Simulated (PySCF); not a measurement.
GeH5O3P. Atoms are numbered in the order given.

```xyz
10

O     -0.3765     0.0945     1.8628
Ge    -0.2540     0.0135     0.0915
O     -1.1272     1.4915    -0.4011
O     -1.0948    -1.4506    -0.4652
P      1.8846    -0.1255    -0.7973
H     -0.7835     0.9305     2.1333
H     -1.3100     1.5269    -1.3497
H     -1.8489    -1.6624     0.1034
H      2.2020    -1.2487     0.0262
H      2.3869     0.8212     0.1479
```
Charge 0, spin multiplicity 1.

The structure is a stationary point at B3LYP-D3(BJ)/def2-SVP. Other conformers were not sampled.

These are PBE/def2-TZVP (PySCF) values and carry that method's errors.

ESP charges are fitted to the potential on shells at 1.4 to 2.0 van der Waals radii. Atomic charges (e):

```csv
atom,meta-Löwdin,Löwdin,IAO,Mulliken,ESP fit
O1,-0.71,-0.22,-0.75,-0.51,-0.71
Ge2,1.18,0.04,1.22,0.68,0.81
O3,-0.72,-0.23,-0.76,-0.51,-0.70
O4,-0.71,-0.22,-0.75,-0.51,-0.65
P5,-0.15,0.05,-0.10,-0.28,-0.22
H6,0.35,0.17,0.36,0.31,0.45
H7,0.34,0.16,0.36,0.31,0.42
H8,0.34,0.17,0.36,0.31,0.41
H9,0.05,0.04,0.02,0.11,0.12
H10,0.04,0.03,0.02,0.10,0.08
```
